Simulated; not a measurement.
The numbers are results of an electronic-structure code with PBE0-D3(BJ)/def2-SVPD // PBE-D3(BJ)/def2-SVP, not measurements. Isolated molecules, 0 K electronic values unless said otherwise. One relaxed conformer stands for a flexible species; it need not be the lowest.  In the def2 sets, heavy atoms carry core potentials.

Reference species: Cd2Cp2 (neutral, multiplicity 1).

```yaml
HOMO–LUMO gap: 5.01 eV
LUMO: -1.31 eV
HOMO: -6.32 eV
```

After one change: the HOMO–LUMO gap falls by 0.84 eV; the LUMO rises by 0.64 eV; the HOMO rises by 1.47 eV.

**Question.** Name the change that produced these shifts. The new species is one of these.
A. diberyllocene Be2Cp2
B. Mg2Cp2
C. dilithium silole Li2[C4H4Si]
D. dilithium stannole Li2[C4H4Sn]

**Answer.** D, dilithium stannole Li2[C4H4Sn]
